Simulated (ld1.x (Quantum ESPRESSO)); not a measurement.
PBE RRKJ dataset for antimony (Sb), fully relativistic all-electron reference.

Sb, norm-conserving RRKJ (Kleinman–Bylander form), made with ld1.x (Quantum ESPRESSO) 7.5 (PBE, fully relativistic). Core [Kr], reference 4d10 5s2 5p1 (charge +2). Waves: 5s (bound): rc 1.40 bohr; 5p (bound): rc 1.60 bohr; 4d (bound): rc 0.30 bohr. Local part: the d channel. Core correction: none.

Open shells are filled in proportion to 2j + 1 (rel_dist='average').

All-electron outer shells of the reference configuration (PBE, scalar-relativistic, ld1.x):

```json
{"shell": "4p", "level (eV)": "-120.22", "outermost node (bohr)": "0.39", "outermost maximum (bohr)": "0.76"}
{"shell": "4d", "level (eV)": "-51.86", "outermost node (bohr)": "0.38", "outermost maximum (bohr)": "0.84"}
{"shell": "5s", "level (eV)": "-29.42", "outermost node (bohr)": "0.95", "outermost maximum (bohr)": "1.83"}
{"shell": "5p", "level (eV)": "-20.08", "outermost node (bohr)": "1.03", "outermost maximum (bohr)": "2.16"}
```

(1) Is a potential produced?

Results:

(1) No. ld1.x (Quantum ESPRESSO) 7.5 stopped with "compute_chi: n is too large": the Bessel-function wave could not be built (negative determinant in compute_phi), and the routine for χ then failed on it. The 4d radius of 0.30 bohr lies inside the outermost node of the all-electron wave at 0.38 bohr.

Time and hardware: the calculation behind this lasted 0.19 s of wall time on one thread (processor not recorded).
